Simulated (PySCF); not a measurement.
Compound: Nb(NMe)(OH)3, CH6NNbO3 (singlet state).
Geometry (PBE0-D3(BJ)/def2-SVP, Å), atoms numbered from 1 in this order:
```xyz
12
CH6NNbO3 angstrom
Nb     0.0396   -0.0050   -0.9940
N      0.0000   -0.0024    0.7534
C      0.0170    0.0028    2.1698
H      0.6589   -0.8039    2.5663
H      0.4094    0.9576    2.5629
H     -0.9943   -0.1403    2.5919
O      1.8712    0.3404   -1.4645
H      2.1922    0.4042   -2.3702
O     -1.1116    1.3548   -1.6690
H     -1.6508    2.0286   -1.2472
O     -0.5406   -1.6994   -1.6444
H     -0.7755   -2.5203   -1.2042
```

Method: PBE0-D3(BJ)/def2-SVP geometry optimisation, gas phase, def2 core potentials past Kr (PySCF).

(1) Which atoms are bound to Nb1, and at what distances?

(2) List the angles at Nb1.

(3) What is the shape at Nb1?

(4) What are the other bond lengths?

(5) Give some angles away from the centre.

Answers

(1) 4 atoms: N2 1.748 Å, O9 1.905 Å, O11 1.905 Å, O7 1.922 Å. The nearest atom not counted as bound is H8, at 2.59 Å.

(2) 
```tsv
angle	degrees	distance of the outer atoms (Å)
O7–Nb1–O11	111.5	3.16
O7–Nb1–O9	111.1	3.16
N2–Nb1–O9	109.8	2.99
N2–Nb1–O11	109.6	2.99
O9–Nb1–O11	109.3	3.11
N2–Nb1–O7	105.4	2.92
```

(3) Distorted tetrahedral: angles from 105.4° to 111.5°; τ4 = (360° − α − β)/141° = 0.97 with α and β the two widest (0 for a square, 1 for a tetrahedron). The Nb–O distances aren't all alike: 1.905 to 1.922 Å.

(4) N2–C3 1.417 Å; C3–H4, C3–H5, C3–H6 1.105 Å; O7–H8, O9–H10, O11–H12 0.961 Å.

(5) Nb1–N2–C3 178.0°.

Point group: near Cs, missed by 0.09 Å at most; the miss may be what the optimiser left on a soft mode. Charge 0, singlet. Whether it is a minimum is left open (no frequencies).

Timing: the PBE0-D3(BJ)/def2-SVP geometry optimisation behind this (12 atoms in its input) took 1.7 min on one thread of Arm Neoverse V1, with a peak memory of 0.49 GiB. The host was shared with other jobs.
